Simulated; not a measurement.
Effect of the nuclear size on neutral francium, [Rn] 7s1. All-electron calculation, Dirac Kohn-Sham, BLYP, spin-unpolarised, spherical densities, finite nucleus; Fermi nuclear charge, rms radius 5.6951 fm. Program: a radial shooting solver on a logarithmic mesh with Libxc functionals. The rms radius is varied about that value; shifts are against it.

rms radius (fm),total energy shift (eV),density at nucleus (e/bohr^3),1s1/2 shift (meV),2s1/2 shift (meV),5p1/2 shift (meV),6s1/2 shift (meV),6p1/2 shift (meV),7s1/2 shift (meV),7p1/2 (empty) shift (meV)
4.5959,-78.9,4.549e+06,-31000,-4960,0.279,-10.5,1.08,-0.527,0.293
5.268,-31.7,4.25e+06,-12500,-1990,0.108,-4.21,0.432,-0.211,0.117
5.6951,0,4.088e+06,0.000,0.000,0.000,0.000,0.000,0.000,0.000
6.071,28.9,3.96e+06,11400,1810,-0.094,3.84,-0.394,0.193,-0.107
6.8683,93.2,3.723e+06,36600,5850,-0.287,12.4,-1.27,0.621,-0.345

Slopes of the eigenvalues against <r^2> in GHz/fm^2, as finite differences over the two radii next to the reference (eigenvalue slopes, not the field-shift constants of lines): 1s1/2 632000, 2s1/2 101000, 5p1/2 -5.35, 6s1/2 214, 6p1/2 -21.9, 7s1/2 10.7, 7p1/2 (empty) -5.96.

Time and hardware: 5 timed runs behind this needed 0.25 to 0.27 s of wall time each (median 0.26 s), on one thread (processor not recorded).
